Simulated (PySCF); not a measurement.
## Spin states and ions at one geometry of ThS2

PySCF 2.14.0, RKS PBE, Th Stuttgart RSC 1997 with ECP60, S def2-SVP; non-relativistic Hamiltonian with scalar-relativistic core potentials where named; density fitting; no spin-orbit coupling; singlets restricted, open shells unrestricted. The geometry is relaxed for charge 0, singlet, vacuum:

```xyz
3

Th    0.0658   -0.7705    0.0000
S    -0.0512    0.6000    1.9829
S    -0.0512    0.6000   -1.9829
```

Energies count from the relaxed state; an electron taken off or put on is at rest in vacuum. Charges and spins are Mulliken's.

```tsv
state	energy (eV)	spin squared	charge on Th1 (e)	spin on Th1 (e)	dipole about the centre of mass (D)
charge 0, singlet, vacuum	0.00	0.00	0.35	0.00	7.49
charge +1, doublet, vacuum	7.97	0.76	0.87	0.03	4.80
charge -1, doublet, vacuum	-1.65	0.75	-0.40	1.07	5.42
```

**Question.** What does the state charge 0, triplet, vacuum give?

**Answer.** energy (eV) 1.64, spin squared 2.00, charge on Th1 (e) 0.19, spin on Th1 (e) 1.11, dipole about the centre of mass (D) 4.19.

With an electron taken off (doublet) the charges change, summed by element, by Th +0.52 e, S +0.48 e. The vertical ionisation energy is 7.97 eV, against −ε(HOMO) = 5.17 eV of the relaxed state. The level lies 2.8 eV too high, as is usual for semilocal functionals and global hybrids, which keep a self-interaction error.

With an electron put on (doublet) the charges change, summed by element, by Th -0.75 e, S -0.25 e. The vertical electron affinity is 1.65 eV, against −ε(LUMO) = 3.60 eV of the relaxed state. The basis has no diffuse functions, which an added electron needs. The added electron's level lies above zero.

Open shells may have lower solutions than those found.

Cost: 6 timed runs behind this (inputs of 3 atoms) took 7.5 to 77 s of wall time each (median 18 s), on 2 threads of Intel Xeon Platinum 8259CL (Skylake/Cascade Lake). The hosts were shared with other jobs.
